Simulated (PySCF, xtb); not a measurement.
Al2(mu-H)2(F)4 (Al2F4H2), SMILES [F][AlH][F].[F][AlH][F] (of the two monomers; the molecule is their bridged dimer), neutral, multiplicity 1.

GFN2-xTB (xtb) at its own geometry gives an orbital gap of 4.39 eV and a dipole moment of 0.02 D.

The structure is a stationary point at PBE0-D3(BJ)/def2-SVP. The isomer is the one that the SMILES or the coordinates give; other isomers of the formula were not compared.

Problem. What does PBE/def2-TZVP run with PySCF give? (An estimate is asked for; the answer gives what the named calculation found.)

Solution. gap 6.35 eV (levels -9.09 and -2.74 eV), dipole 0.00 D.
